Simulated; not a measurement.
System: CH$_{5}$Ge (charge 0, doublet). SMILES: [CH2][GeH3]

Atoms: Ge1, C2, H3, H4, H5, H6, H7. Bonds: Ge1-C2, Ge1-H3, Ge1-H4, Ge1-H5, C2-H6, C2-H7.

Optimised bond lengths (Å) and angles (degrees) at several levels: PBE0/def2-TZVP with the program; wB97X-V/def2-TZVP with the program; MP2/def2-TZVP with the program.

| coordinate | PBE0/def2-TZVP | wB97X-V/def2-TZVP | MP2/def2-TZVP |
|---|---|---|---|
| Ge1-C2 | 1.920 | 1.922 | 1.935 |
| Ge1-H3 | 1.543 | 1.539 | 1.543 |
| Ge1-H4 | 1.538 | 1.535 | 1.540 |
| C2-H6 | 1.084 | 1.085 | 1.082 |
| C2-Ge1-H3 | 110.9 | 110.8 | 110.7 |
| C2-Ge1-H4 | 110.1 | 109.9 | 109.7 |
